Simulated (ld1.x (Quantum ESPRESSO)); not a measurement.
How hard is this europium (Eu) TM potential?

* Element: Eu
* Generator: ld1.x (Quantum ESPRESSO) 7.5
* Type: norm-conserving Troullier–Martins (Kleinman–Bylander form)
* Functional: PBE
* Relativity: fully relativistic
* Frozen core: [Kr] 4d10 4f7
* Valence charge: 10
* Reference configuration: 5s2 5p6 5d0 6s2 6p0
* Partial waves: 5s (bound): rc 2.20 bohr; 5p (bound): rc 1.80 bohr; 5d (bound, empty): rc 3.20 bohr
* Local potential: all-electron potential smoothed inside 2.40 bohr (lloc = -1)
* Core correction: Bessel-smoothed model core, default radius (core density twice the valence density)

Open shells are filled in proportion to 2j + 1 (rel_dist='average').

Occupied shells without a wave of their own: 6s. They enter only through the test configuration that unscreens the potential, and ld1.x also counts them in the model core charge.

The pseudo-atom Hamiltonian at the reference potential is diagonalised in spherical Bessel functions j_l(qr) that vanish at 20 bohr, with q² up to the cutoff. All-electron valence levels (Ry): 5s -3.2776, 6s -0.2663, 5p1/2 -1.9432, 6p1/2 -0.0980, 5p3/2 -1.6645, 6p3/2 -0.0839, 5d3/2 -0.1227, 5d5/2 -0.1094.

**Question.** How do the lowest levels (Ry) of each channel move with the cutoff, and are there ghosts?

**Answer.**

| cutoff (Ry) | s #1 | s #2 | s #3 | p1/2 #1 | p1/2 #2 | p3/2 #1 | p3/2 #2 | p3/2 #3 | d3/2 #1 | d3/2 #2 | d5/2 #1 | f #1 | Σ f·Δε (mRy) |
| --- | --- | --- | --- | --- | --- | --- | --- | --- | --- | --- | --- | --- | --- |
| 8 | -3.2013 | -0.2189 | 0.0106 | -1.8402 | -0.0904 | -1.6015 | -0.0826 | 0.0487 | -0.0934 | 0.0506 | -0.0853 | 0.0920 | 646.0 |
| 12 | -3.2476 | -0.2315 | 0.0080 | -1.9124 | -0.0989 | -1.6511 | -0.0952 | 0.0437 | -0.1165 | 0.0476 | -0.1041 | 0.0920 | 185.5 |
| 21 | -3.2747 | -0.2386 | 0.0066 | -1.9220 | -0.1003 | -1.6552 | -0.1837 | 0.0103 | -0.1199 | 0.0472 | -0.1066 | 0.0920 | 81.6 |
| 30 | -3.2755 | -0.2387 | 0.0066 | -1.9391 | -0.1004 | -1.6614 | -0.6903 | -0.0539 | -0.1199 | 0.0472 | -0.1066 | 0.0920 | 20.9 |
| 40 | -3.2772 | -0.2389 | 0.0065 | -1.9415 | -0.1004 | -1.6623 | -0.7417 | -0.0560 | -0.1199 | 0.0472 | -0.1066 | 0.0920 | 8.3 |
| 50 | -3.2773 | -0.2389 | 0.0065 | -1.9417 | -0.1004 | -1.6629 | -0.7587 | -0.0566 | -0.1199 | 0.0472 | -0.1066 | 0.0920 | 5.5 |
| 70 | -3.2774 | -0.2389 | 0.0065 | -1.9426 | -0.1004 | -1.6637 | -0.7860 | -0.0576 | -0.1199 | 0.0472 | -0.1066 | 0.0920 | 0.4 |
| 90 | -3.2774 | -0.2389 | 0.0065 | -1.9426 | -0.1004 | -1.6637 | -0.7867 | -0.0576 | -0.1199 | 0.0472 | -0.1066 | 0.0920 | 0.2 |
| 400 | -3.2774 | -0.2389 | 0.0065 | -1.9426 | -0.1004 | -1.6637 | -0.7878 | -0.0577 | -0.1199 | 0.0472 | -0.1066 | 0.0920 | 0.0 |

Result: ghost state, extra bound levels that the all-electron valence spectrum of the same l lacks: p3/2 at -10.7 eV (a true bound ghost makes a file unfit for plane-wave use); 10 mRy is reached at 40 Ry and 1 mRy at 70 Ry.

Note: ghost state, extra bound levels that the all-electron valence spectrum of the same l lacks: p3/2 at -10.7 eV. A true bound ghost makes a file unfit for plane-wave use. The potential misses its own reference levels by up to 0.3 eV. ld1.x takes every shell without a wave as core, so the model core holds the 6s electrons as well and exchange and correlation see them twice. This cancels in the reference configuration, but the file is broken for other ones, and its errors say nothing about a proper core correction. 1 of 7 tests not solved or not reliable.

Time and hardware: the calculation behind this took 2.5 s (wall time) on one thread (processor not recorded).
